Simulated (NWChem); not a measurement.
Molecule: C$_{2}$H$_{4}$CuF; SMILES of its parts C=C.[F][Cu]

```xyz
8

Cu    -0.0518     0.2905     0.0000
F      0.0818     2.0390     0.0000
C     -0.8830    -1.5480     0.0000
C      0.4877    -1.6547     0.0000
H     -1.4581    -1.6174     0.9299
H     -1.4581    -1.6174    -0.9299
H      1.0451    -1.8107    -0.9302
H      1.0451    -1.8107     0.9302
```
Atoms are numbered in this order, from 1.

Level: PBE0/def2-SVP (NWChem), optimised geometry, unscaled harmonic frequencies. 

```json
[
 {"frequency (cm⁻¹)": "94", "IR intensity (km/mol)": "7.5"},
 {"frequency (cm⁻¹)": "138", "IR intensity (km/mol)": "7.3"},
 {"frequency (cm⁻¹)": "372", "IR intensity (km/mol)": "21.5"},
 {"frequency (cm⁻¹)": "381", "IR intensity (km/mol)": "0.1"},
 {"frequency (cm⁻¹)": "495", "IR intensity (km/mol)": "2.8"},
 {"frequency (cm⁻¹)": "657", "IR intensity (km/mol)": "42.3"},
 {"frequency (cm⁻¹)": "807", "IR intensity (km/mol)": "1.6"},
 {"frequency (cm⁻¹)": "959", "IR intensity (km/mol)": "20.0"},
 {"frequency (cm⁻¹)": "962", "IR intensity (km/mol)": "10.4"},
 {"frequency (cm⁻¹)": "991", "IR intensity (km/mol)": "0.0"},
 {"frequency (cm⁻¹)": "1203", "IR intensity (km/mol)": "0.0"},
 {"frequency (cm⁻¹)": "1306", "IR intensity (km/mol)": "10.2"},
 {"frequency (cm⁻¹)": "1431", "IR intensity (km/mol)": "11.7"},
 {"frequency (cm⁻¹)": "1593", "IR intensity (km/mol)": "6.5"},
 {"frequency (cm⁻¹)": "3142", "IR intensity (km/mol)": "0.1"},
 {"frequency (cm⁻¹)": "3151", "IR intensity (km/mol)": "2.1"},
 {"frequency (cm⁻¹)": "3241", "IR intensity (km/mol)": "0.0"},
 {"frequency (cm⁻¹)": "3258", "IR intensity (km/mol)": "0.4"}
]
```

The zero-point energy comes out as 34.6 kcal/mol and the thermal correction to the enthalpy at 298.15 K (with zero-point energy) is 38.6 kcal/mol. The heat capacity Cv is 17.4 cal/(mol K) and the entropy at 298.15 K and 1 atm (symmetry number 2) is 73.6 cal/(mol K). The dipole moment comes out as 5.52 D.

Rigid rotor and harmonic oscillator; modes under 100 cm⁻¹ make the entropy uncertain.
